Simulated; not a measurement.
Calculated with an electronic-structure code (gas phase, PBE0-D4/def2-TZVP geometries, no zero-point term in ΔE). CBS: MP2 limit from def2 TZ/QZ plus the TZ coupled-cluster correction, frozen cores. This one scheme is used for every species. For Ge outer-core shells are correlated without core-valence functions, which leaves a few kJ/mol of doubt a bond. Scalar relativity is left out up to krypton. Each species was taken in one conformer, which may not be the lowest.

Consider the ligand exchange at a Ge–N bond: `[CH3][Ge]([NH2])([OH])[F]` + H–F → `[CH3][Ge]([OH])([F])[F]` + NH₃.

`[CH3][Ge]([NH2])([OH])[F]`:

```xyz
11

C    -0.097   -1.439   -0.631
Ge    0.203    0.385   -0.083
N    -1.230    1.159    0.688
O     1.609    0.641    0.959
F     0.631    1.283   -1.518
H    -0.998   -1.499   -1.242
H    -0.208   -2.081    0.243
H     0.753   -1.783   -1.221
H    -1.997    0.563    0.953
H    -1.043    1.850    1.398
H     2.377    0.921    0.454
```

H–F:

```xyz
2

F    -0.071    0.128   -0.436
H     0.071   -0.128    0.436
```

`[CH3][Ge]([OH])([F])[F]`:

```xyz
9

C    -0.079   -0.452   -1.272
Ge   -0.065    0.392    0.443
O     0.598   -0.640    1.688
F     0.821    1.873    0.435
F    -1.642    0.893    0.938
H    -0.683   -1.357   -1.225
H     0.941   -0.708   -1.557
H    -0.502    0.232   -2.007
H     0.610   -0.233    2.558
```

NH₃:

```xyz
4

N     0.073    0.261   -0.077
H    -0.350    0.244    0.843
H    -0.596   -0.145   -0.719
H     0.872   -0.360   -0.047
```

```tsv
species	HF/CBS(def2) energy (Eh)
`[CH3][Ge]([NH2])([OH])[F]`	-2345.77357
H–F	-100.07071
`[CH3][Ge]([OH])([F])[F]`	-2389.64840
NH₃	-56.22485
```

Task: Work out ΔE.

Result: ΔE = (-2389.64840) + (-56.22485) − (-2345.77357) − (-100.07071) = -0.02897 Eh = -76.1 kJ/mol. CCSD(T)/CBS gives -55.4 kJ/mol.

Largest T1 diagnostic among the species: 0.012.

The D4 term adds +6.0 kJ/mol with B3LYP and +3.3 kJ/mol with PBE0; it sums over pairs of atoms, weighted by their polarisabilities, and B3LYP, whose exchange is more repulsive, gets the larger term. In def2-TZVPP, CCSD(T) changes the Hartree–Fock value by +14.8 kJ/mol (the triples alone add +1.1 kJ/mol) and MP2 changes it by +17.5 kJ/mol.

B3LYP here is the variant with VWN-RPA as its local correlation; programs differ in this.

Wall times of runs on species here (2 to 11 atoms): PBE0-D4/def2-TZVPP single point (4 runs), 0.15 to 2.9 s each; PBE0-D4/def2-TZVP vibrational analysis (3 runs), 1.2 s to 1.7 min each; PBE0-D4/def2-TZVP relaxation (4 runs), 0.76 to 38 s each; CCSD(T)/def2-TZVPP single point (4 runs), 0.25 s to 4.4 min each. They ran on 2 to 4 threads of AMD EPYC 7R13 or Arm Neoverse V2 (where recorded). Some hosts were shared, so the times are rough. The program was a development build.
